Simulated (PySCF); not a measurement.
Isomers of C8H8, mass 104.063 u with the commonest isotopes. Computed with PBE0/pcSseg-1 in PySCF (dipole) on a GFN2-xTB geometry, gas phase. One conformer each, none proved a minimum here; rigid rotors.

Question: Order these by radius of gyration √(Σ m r²/M), smallest first.
A. `[CH2:1]=[CH:2][c:3]1[cH:4][cH:5][cH:6][cH:7][cH:8]1` with C1–C2–C3–C4 180°
B. `[CH:1]#[C:2]/[C:3]([CH:4]=[CH2:5])=[CH:6]\[CH:7]=[CH2:8]` with C2–C3–C4–C5 0°, C3–C6–C7–C8 180°
C. `[CH:1]#[C:2][C@@H:3]1[CH2:4][CH2:5][C@H:6]1[C:7]#[CH:8]` with C2–C3–C4–C5 -130°, C3–C4–C5–C6 12°, C4–C5–C6–C7 -130°, C2–C3–C6–C5 131°
D. `[CH:1]#[C:2][C@@H:3]1[C:4](=[CH2:5])[C@H:6]1[CH:7]=[CH2:8]` with C4–C6–C7–C8 -149°
E. `[CH:1]#[C:2]/[CH:3]=[C:4]1[CH:5]=[C:6]\1[CH2:7][CH3:8]` with C5–C6–C7–C8 0°

Answer: A (2.006 Å), C (2.098 Å), D (2.196 Å), B (2.249 Å), E (2.524 Å).

Question: Order these by rotational constant B, smallest first.
A. `C1C=CC(C#CC)C=1`
B. `[CH:1]#[C:2]/[CH:3]=[C:4]1[CH:5]=[C:6]\1[CH2:7][CH3:8]` with C5–C6–C7–C8 0°
C. `[CH:1]#[C:2]/[C:3]([CH:4]=[CH2:5])=[CH:6]\[CH:7]=[CH2:8]` with C2–C3–C4–C5 0°, C3–C6–C7–C8 180°
D. `[CH:1]#[C:2][C@@H:3]1[C:4](=[CH2:5])[C@H:6]1[CH:7]=[CH2:8]` with C4–C6–C7–C8 -149°
E. `[CH:1]#[C:2][C@@H:3]1[CH2:4][CH2:5][C@H:6]1[C:7]#[CH:8]` with C2–C3–C4–C5 -130°, C3–C4–C5–C6 12°, C4–C5–C6–C7 -130°, C2–C3–C6–C5 131°

Answer: B (819.2 MHz), A (1108 MHz), C (1297 MHz), D (1436 MHz), E (1563 MHz).

Question: Order these by rotational constant A, largest first.
A. `[CH2:1]=[CH:2][c:3]1[cH:4][cH:5][cH:6][cH:7][cH:8]1` with C1–C2–C3–C4 180°
B. `C1C(C=CC=1)C#CC`
C. `[CH:1]#[C:2][C@@H:3]1[CH2:4][CH2:5][C@H:6]1[C:7]#[CH:8]` with C2–C3–C4–C5 -130°, C3–C4–C5–C6 12°, C4–C5–C6–C7 -130°, C2–C3–C6–C5 131°
D. `[CH:1]#[C:2]/[CH:3]=[C:4]1[CH:5]=[C:6]\1[CH2:7][CH3:8]` with C5–C6–C7–C8 0°
E. `[CH:1]#[C:2][C@@H:3]1[C:4](=[CH2:5])[C@H:6]1[CH:7]=[CH2:8]` with C4–C6–C7–C8 -149°
F. `[CH:1]#[C:2]/[C:3]([CH:4]=[CH2:5])=[CH:6]\[CH:7]=[CH2:8]` with C2–C3–C4–C5 0°, C3–C6–C7–C8 180°

Answer: D (10292 MHz), B (5814 MHz), A (5248 MHz), F (3688 MHz), C (3252 MHz), E (3014 MHz).

| SMILES | point group | Ia (u·Å²) | Ib (u·Å²) | Ic (u·Å²) | κ | μa (D) | μb (D) | μc (D) |
| --- | --- | --- | --- | --- | --- | --- | --- | --- |
| C#C[C@@H]1C(=C)[C@H]1C=C | C1 | 167.69 | 352.02 | 483.81 | -0.60 | 0.50 | 0.40 | 0.04 |
| C#C/C(C=C)=C\C=C | Cs | 137.03 | 389.51 | 526.54 | -0.75 | 0.33 | 0.16 | 0.00 |
| C#C/C=C1C=C\1CC | Cs | 49.10 | 616.89 | 659.73 | -0.99 | 4.14 | 0.52 | 0.01 |
| C#C[C@@H]1CC[C@H]1C#C | C2 | 155.39 | 323.25 | 437.82 | -0.61 | 0.00 | 0.89 | 0.00 |
| CC#CC1C=CC=C1 | – | 86.93 | 456.12 | 489.81 | -0.97 | 0.44 | 0.02 | 0.04 |
| C=Cc1ccccc1 | Cs | 96.30 | 322.32 | 418.63 | -0.82 | 0.15 | 0.02 | 0.00 |

Timing: 6 timed runs behind this (PBE0/pcSseg-1 NMR shielding; inputs of 16 atoms) took 17 to 40 s of wall time each (median 26 s), on one thread of Arm Neoverse N1 or Arm Neoverse V2 (where recorded). Some hosts were shared, so the times are rough.
